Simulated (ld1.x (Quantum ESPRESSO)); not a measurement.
**radium: one change to a TM potential, before and after**

ld1.x (Quantum ESPRESSO) 7.5 input, shortened:

```
&input
   title='Ra', zed=88., rel=1, dft='PZ', iswitch=3,
   config='[Rn] 6d0 7s0 7p0'
 /
 &inputp
   pseudotype=2, tm=.true., lloc=2,
   nlcc=.false.
 /
3
6S  1  0   2.00   0.00  2.70  2.70  0.0
6P  2  1   6.00   0.00  2.00  2.00  0.0
6D  3  2   0.00   0.00  3.35  3.35  0.0
 &test
   configts(1)='6s2 6p6 6d0 7s0 7p0'
 /
```

All-electron outer shells of the reference configuration (LDA (PZ), scalar-relativistic, ld1.x):

```csv
shell,level (eV),outermost node (bohr),outermost maximum (bohr)
5d,-81.75,0.46,0.88
6s,-47.56,0.86,1.51
6p,-28.87,0.98,1.82
7s,-12.67,1.96,3.57
6d,-11.81,1.22,2.68
7p,-8.52,2.43,4.47
```

Change: wave 6s (bound): rc 2.70 bohr becomes 6s (bound): rc 3.48 bohr.

Cutoffs: the cutoffs (Ry, on a coarse ladder) from which the occupation-weighted sum of valence levels, in a spherical-Bessel basis at the reference potential, stays within 10 and 1 mRy of its value at 400 Ry; they do not see the model core or the augmentation charge, which bear on the density cutoff. Errors are all-electron minus pseudo energies relative to the spin-unpolarised reference configuration.

Predict the effect on cutoff, ghosts and configuration errors.

The potential gets neither clearly harder nor softer (35 Ry and 45 Ry → 35 Ry and 45 Ry); the p channel sets the loose cutoff, while the largest relative change is in s, which becomes softer; of the 9 tests that both files solve, the error grows in 8 and shrinks in 0 by more than 15 % and 0.3 meV (median size 665.4 → 908.4 meV); neither file shows a bound ghost. More of the atom is replaced by a form fitted at one configuration, so other configurations suffer.

```tsv
quantity	base	changed
cutoff, loose	35 Ry	35 Ry
cutoff, tight	45 Ry	45 Ry
loose cutoff by channel (10 mRy a level)	s 10 Ry, p 18 Ry	s 6 Ry, p 18 Ry
bound ghosts	none	none
error for 6s2 6p6 6d0 7s2 7p0, meV [ΔE -16.00 eV]	+899	+1222
error for 6s2 6p6 6d0 7s1 7p0, meV [ΔE -10.36 eV]	+644	+860
error for 6s2 6p6 6d0 7s1.5 7p0, meV [ΔE -13.75 eV]	+807	+1088
error for 6s2 6p6 6d1 7s0 7p0, meV [ΔE -8.68 eV]	-0.6	-0.4
error for 6s1 6p6 6d0 7s2 7p0, meV [ΔE 24.21 eV]	+1935	+2327
error for 6s2 6p6 6d0.5 7s1.5 7p0, meV [ΔE -15.00 eV]	+665	+908
error for 6s2 6p6 6d0 7s1 7p1, meV [ΔE -13.56 eV]	+539	+725
error for 6s2 6p6 6d0 7s1 7p0 (spin-polarised), meV [ΔE -10.49 eV]	+646	+861
error for 6s2 6p6 6d0 7s1.5 7p0 (spin-polarised), meV [ΔE -13.77 eV]	+808	+1089
```

Of two timed runs behind this, the shorter took 2 s of wall time and the longer 3 s, on one thread (processor not recorded).
